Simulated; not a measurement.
C4H2F4, SMILES `FC1(F)C=CC1(F)F`. Total charge 0; spin multiplicity 1.

Cartesian coordinates in Å:
```
F 0.2653 -0.4449 -1.9790
C -0.1008 -0.6293 -0.6994
F -0.8663 -1.7327 -0.6571
C 0.9916 -0.5356 0.3272
C 0.4741 0.5373 0.9294
C -0.7076 0.6283 0.0066
F -0.7840 1.7307 -0.7578
F -1.9160 0.4431 0.5640
H 1.8727 -1.1406 0.4919
H 0.7710 1.1437 1.7742
```

Task: What are the harmonic wavenumbers in cm⁻¹ at PBE0-D4/def2-TZVP (finite differences of forces, unscaled)? (An estimate is asked.)

Result: The calculation gave: 122, 209, 280, 351, 370, 437, 504, 619, 625, 737, 775, 830, 987, 1046, 1075, 1177, 1178, 1195, 1195, 1366, 1375, 1641, 3236, 3262.

Task: Is this a minimum?

Result: Yes, all 24 modes are real.

Task: Give the ideal-gas thermochemistry at 298.15 K and 1 bar (rigid rotor, harmonic oscillator; point group C2v, symmetry number 2).

Result: Zero-point energy 147.1 kJ/mol; H(298) − E = 166.5 kJ/mol; entropy 331.3 J/(mol·K), of which translation 169.2, rotation 110.4, vibration 51.7; G(298) − E = 67.7 kJ/mol.

Task: And at 400, 500, 600, 800 and 1000 K?

Result: 
```
T (K)  H − E (kJ/mol)  S (J/mol/K)  G − E (kJ/mol)
  400           178.6        366.0            32.2
  500           192.6        397.2            -6.0
  600           208.4        425.9           -47.1
  800           243.3        476.0          -137.5
 1000           281.4        518.5          -237.0
```

Wall times of runs on this molecule (10 atoms): PBE0-D4/def2-TZVP relaxation, 26 s; PBE0-D4/def2-TZVP vibrational analysis, 4 min. They ran on 4 threads of Arm Neoverse V1. The hosts were shared, and the program was a development build.
